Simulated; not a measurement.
Results of a calculation; reference values are marked as such.
Problem. Mean orbital radii <r> (bohr) of the dubnium ion Db+, [Rn] 5f14 6d2 7s2, of relativity; Dirac values are averaged over j with weights 2j + 1. Spin-unpolarised spherical Kohn-Sham, PBEsol, point nucleus unless stated (finite: rms radius 5.9599 fm), a radial shooting solver on a logarithmic mesh with Libxc functionals. A level marked "c x" has the speed of light scaled by that factor and shares open shells by 2j + 1; other Dirac levels either fill j = l - 1/2 first or share by 2j + 1.

shell  non-rel.
4s       0.3080
4p       0.3054
4d       0.2974
4f       0.2770
5s       0.6137
5p       0.6321
5d       0.6797
6s        1.361
5f       0.8462
6p        1.509
6d        2.129
7s        3.490

Give the values at the level "Dirac, c x 100".

Solution. 
shell  Dirac, c x 100  change of magnitude (%)
4s             0.3080                    0.00
4p             0.3054                    0.00
4d             0.2974                    0.00
4f             0.2770                    0.00
5s             0.6137                    0.00
5p             0.6321                    0.00
5d             0.6797                    0.00
6s              1.361                    0.00
5f             0.8462                    0.00
6p              1.509                    0.00
6d              2.129                    0.00
7s              3.490                    0.00

Cost: of two timed runs behind this, the shorter took 0.21 s of wall time and the longer 0.3 s, on one thread (processor not recorded).
